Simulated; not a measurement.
C22H61O20Sn12³⁺ (relaxed from a model of [(RSn)12O14(OH)6]2+, R = Et, whose bonding it doesn't keep). Total charge 3; singlet. Geometry r2SCAN-D4/def2-SVP; atoms count from 1.

Cartesian coordinates in Å:
```
Sn -1.340 -0.940 3.043
Sn 0.223 2.053 3.100
Sn 2.063 -0.743 2.664
Sn -0.169 2.647 -0.125
Sn 2.863 -1.028 -0.574
Sn -2.785 -1.358 0.057
Sn 0.171 -2.848 0.058
Sn -3.061 1.814 0.799
Sn 2.930 2.165 0.139
Sn 1.356 1.808 -2.835
Sn -0.250 -1.554 -2.940
Sn -2.136 1.621 -2.455
O 0.227 0.169 2.158
O -1.309 -2.182 1.311
O -2.794 -0.039 1.702
O -1.279 2.474 1.602
O 1.305 2.621 1.313
O 1.804 -2.011 0.971
O 3.080 0.292 1.044
O -2.050 2.991 -0.824
O 1.468 3.187 -1.214
O 1.223 -1.900 -1.546
O 2.684 0.837 -1.481
O -1.356 -2.098 -1.280
O -3.022 0.507 -0.852
O -0.237 1.067 -1.540
O -1.185 0.882 4.194
O 0.509 -1.846 3.692
O 1.987 1.091 3.810
O 1.021 -0.102 -3.784
O -0.543 2.571 -3.559
O -1.803 -0.235 -3.513
C -2.725 -1.999 4.307
C -2.072 -2.788 5.432
C 0.241 3.900 4.200
C 1.311 3.959 5.281
C 3.778 -1.608 3.633
C 4.257 -2.903 2.992
C 4.595 -2.151 -1.159
C 4.300 -3.645 -1.204
C -4.631 -2.447 -0.054
C -5.816 -1.578 0.349
C 0.169 -4.990 -0.074
C -1.247 -5.546 -0.155
C -4.827 2.938 1.282
C -4.549 4.434 1.314
C 4.760 3.285 0.206
C 5.968 2.409 -0.088
C 2.629 2.661 -4.345
C 2.451 2.044 -5.725
C -0.314 -3.081 -4.452
C 0.121 -2.567 -5.820
C -3.841 2.294 -3.583
C -4.237 3.729 -3.263
H -1.691 1.130 4.981
H 0.619 -2.455 4.436
H 2.543 1.345 4.560
H 0.918 -0.029 -4.748
H -0.665 3.218 -4.270
H -2.602 -0.658 -3.867
H -3.420 -1.230 4.681
H -3.293 -2.647 3.620
H -2.842 -3.273 6.053
H -1.423 -3.593 5.051
H -1.478 -2.149 6.104
H 0.374 4.679 3.433
H -0.777 4.007 4.608
H 1.259 4.926 5.807
H 1.184 3.175 6.044
H 2.328 3.880 4.864
H 4.548 -0.821 3.606
H 3.484 -1.751 4.686
H 5.121 -3.302 3.547
H 3.480 -3.682 2.989
H 4.583 -2.752 1.951
H 4.897 -1.745 -2.138
H 5.382 -1.891 -0.433
H 5.207 -4.194 -1.500
H 3.987 -4.035 -0.223
H 3.516 -3.886 -1.939
H -4.705 -2.820 -1.088
H -4.499 -3.321 0.604
H -6.746 -2.165 0.288
H -5.727 -1.212 1.383
H -5.936 -0.709 -0.318
H 0.781 -5.239 -0.956
H 0.715 -5.341 0.817
H -1.211 -6.645 -0.221
H -1.840 -5.292 0.737
H -1.786 -5.182 -1.043
H -5.562 2.650 0.513
H -5.175 2.535 2.246
H -5.488 4.968 1.534
H -3.825 4.706 2.096
H -4.171 4.808 0.351
H 4.616 4.097 -0.525
H 4.787 3.736 1.210
H 6.881 3.025 -0.042
H 6.085 1.598 0.648
H 5.929 1.964 -1.094
H 2.396 3.739 -4.331
H 3.656 2.539 -3.964
H 3.081 2.570 -6.459
H 2.757 0.986 -5.748
H 1.413 2.121 -6.092
H 0.335 -3.893 -4.086
H -1.348 -3.462 -4.454
H 0.043 -3.375 -6.566
H -0.514 -1.742 -6.181
H 1.171 -2.234 -5.824
H -3.569 2.159 -4.643
H -4.646 1.577 -3.352
H -5.108 4.022 -3.871
H -4.513 3.858 -2.205
H -3.430 4.446 -3.482
```

In the def2 sets Sn takes a core potential; there is no spin–orbit coupling. Single mean-field runs in def2-SVP are fitted with def2-universal-jkfit.

(1) Estimate the Mulliken populations of the heavy atoms from the PBE0/def2-SVP orbitals of the program.

(2) And the Mayer bond orders between heavy atoms (over 0.3, the first 40 of 76)?

## Answers

(1) 
| atom | charge (e) |
| --- | --- |
| Sn1 | 1.27 |
| Sn2 | 1.29 |
| Sn3 | 1.26 |
| Sn4 | 1.28 |
| Sn5 | 1.20 |
| Sn6 | 1.17 |
| Sn7 | 1.21 |
| Sn8 | 1.19 |
| Sn9 | 1.21 |
| Sn10 | 1.24 |
| Sn11 | 1.23 |
| Sn12 | 1.23 |
| O13 | -0.79 |
| O14 | -0.77 |
| O15 | -0.76 |
| O16 | -0.75 |
| O17 | -0.75 |
| O18 | -0.77 |
| O19 | -0.76 |
| O20 | -0.69 |
| O21 | -0.68 |
| O22 | -0.77 |
| O23 | -0.77 |
| O24 | -0.77 |
| O25 | -0.77 |
| O26 | -0.78 |
| O27 | -0.55 |
| O28 | -0.56 |
| O29 | -0.56 |
| O30 | -0.56 |
| O31 | -0.55 |
| O32 | -0.55 |
| C33 | -0.31 |
| C34 | -0.11 |
| C35 | -0.29 |
| C36 | -0.11 |
| C37 | -0.32 |
| C38 | -0.10 |
| C39 | -0.31 |
| C40 | -0.11 |
| C41 | -0.31 |
| C42 | -0.11 |
| C43 | -0.31 |
| C44 | -0.10 |
| C45 | -0.30 |
| C46 | -0.10 |
| C47 | -0.30 |
| C48 | -0.11 |
| C49 | -0.31 |
| C50 | -0.12 |
| C51 | -0.31 |
| C52 | -0.12 |
| C53 | -0.33 |
| C54 | -0.09 |
Mulliken values depend strongly on the basis.

(2) Sn1–O13 0.52 (2.11 Å); Sn1–O14 0.50 (2.13 Å); Sn1–O15 0.49 (2.17 Å); Sn1–O27 0.49 (2.16 Å); Sn1–O28 0.50 (2.16 Å); Sn1–C33 0.92 (2.15 Å); Sn2–O13 0.51 (2.11 Å); Sn2–O16 0.44 (2.16 Å); Sn2–O17 0.44 (2.16 Å); Sn2–O27 0.53 (2.13 Å); Sn2–O29 0.52 (2.13 Å); Sn2–C35 0.92 (2.15 Å); Sn3–O13 0.52 (2.11 Å); Sn3–O18 0.49 (2.13 Å); Sn3–O19 0.50 (2.17 Å); Sn3–O28 0.51 (2.17 Å); Sn3–O29 0.49 (2.16 Å); Sn3–C37 0.92 (2.15 Å); Sn4–O16 0.66 (2.06 Å); Sn4–O17 0.66 (2.06 Å); Sn4–O20 0.75 (2.04 Å); Sn4–O21 0.75 (2.04 Å); Sn4–O26 0.62 (2.12 Å); Sn5–O18 0.58 (2.12 Å); Sn5–O19 0.62 (2.10 Å); Sn5–O22 0.57 (2.10 Å); Sn5–O23 0.62 (2.08 Å); Sn5–C39 0.94 (2.15 Å); Sn6–O14 0.59 (2.10 Å); Sn6–O15 0.61 (2.11 Å); Sn6–O24 0.60 (2.09 Å); Sn6–O25 0.62 (2.09 Å); Sn6–C41 0.94 (2.15 Å); Sn7–O14 0.66 (2.05 Å); Sn7–O18 0.67 (2.05 Å); Sn7–O22 0.54 (2.14 Å); Sn7–O24 0.52 (2.16 Å); Sn7–C43 0.94 (2.15 Å); Sn8–O15 0.65 (2.08 Å); Sn8–O16 0.62 (2.06 Å).
